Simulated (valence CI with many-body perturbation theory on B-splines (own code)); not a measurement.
**Mt⁴⁵⁺: what each term of the Hamiltonian does**

Computed by valence CI with perturbative core correlation (CI+MBPT): four valence electrons over a frozen Dirac-Fock core [Kr] 4d10 4f14, a basis of 11 s, 11 p, 9 d, 7 f, 5 g, 2 h, 1 i functions for each j, with the one-electron correlation potential Σ1, the two-electron term Σ2, the three-electron term Σ3, Breit, model QED; selected CI, second order for the rest (own B-spline code, finite nucleus).

No measured spectrum was set against this ion. As an estimate, large intervals hold to a few tenths of a per cent, small ones and those within an open d or f shell to about a per cent. The list stops below the first excitations out of the core. The start configuration was taken from a lighter ion of the sequence.

Each rung adds one term. CI alone is the Dirac-Coulomb CI over the frozen core; QED comes last and gives the full result, which names the levels. Energies are above (5s^2 5p1/2^2) J=0 on the same rung, in cm⁻¹.

Levels are named by their leading jj configuration (3d3/2^4 stands for four electrons in 3d with j = 3/2), which in mixed levels can hold well under half, so a name can repeat and another be missing.

```csv
Level,CI alone
(5s^2 5p1/2 5p3/2) J=1,1783760
(5s^2 5p1/2 5p3/2) J=2,1811840
(5s 5p1/2^2 5p3/2) J=2,2632790
(5s 5p1/2^2 5p3/2) J=1,2732570
```

**Question.** What do these energies become with core correlation, Breit and QED?

**Answer.** (5s^2 5p1/2 5p3/2) J=1 1779230 (-4528); (5s^2 5p1/2 5p3/2) J=2 1806310 (-5525); (5s 5p1/2^2 5p3/2) J=2 2627730 (-5069); (5s 5p1/2^2 5p3/2) J=1 2719130 (-13446).

**Question.** How does the ionisation energy move along the ladder, and which term matters most?

**Answer.** CI alone 2046.0, + Σ1 2049.5, + Σ2 2050.9, + Σ3 2050.9, + Breit 2046.8, + QED 2046.5 eV. The largest step is Breit, -4.1 eV.

The run behind this took 1.7 min (wall time) on one thread of Arm Neoverse V2. The host was shared with other jobs.
